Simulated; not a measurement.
Initial-state core-level shifts of neutral californium when its valence configuration changes from [Rn] 5f10 7s2. Method: Dirac Kohn-Sham, PBE, spin-unpolarised, spherical densities, finite nucleus; open shells fill j = l - 1/2 first; Fermi nuclear charge, rms radius 5.84 fm (estimated from 0.836 A^(1/3) + 0.57 fm); computed with a radial shooting solver on a logarithmic mesh with Libxc functionals. Shifts are changes of the shell-averaged eigenvalues in eV (positive: less bound); the change of the density at the nucleus, which sets a Mossbauer isomer shift, is in e/bohr^3, on a base of 1.028e+07.

5f10 7s1 7p1: 3d -1.236; 4s -1.238; 5d -1.250; 6p -1.278; density at nucleus -183
5f8 6d2 7s2: 3d -10.637; 4s -10.619; 5d -9.802; 6p -5.199; density at nucleus +428
5f10 7p2: 3d -2.351; 4s -2.357; 5d -2.380; 6p -2.427; density at nucleus -392
5f9 6d1 7s2: 3d -5.173; 4s -5.174; 5d -4.850; 6p -2.737; density at nucleus +206
5f8 6d1 7s2 7p1: 3d -13.118; 4s -13.091; 5d -12.302; 6p -7.559; density at nucleus +533
5f9 7s2 7p1: 3d -7.464; 4s -7.461; 5d -7.181; 6p -4.992; density at nucleus +298
5f9 7s1.5 7p1.5: 3d -8.025; 4s -8.023; 5d -7.744; 6p -5.545; density at nucleus +183
5f10 6d2: 3d +0.450; 4s +0.446; 5d +0.519; 6p +0.547; density at nucleus -424

Run times: 9 timed runs behind this took 0.19 to 0.23 s of wall time each (median 0.2 s), on one thread (processor not recorded).
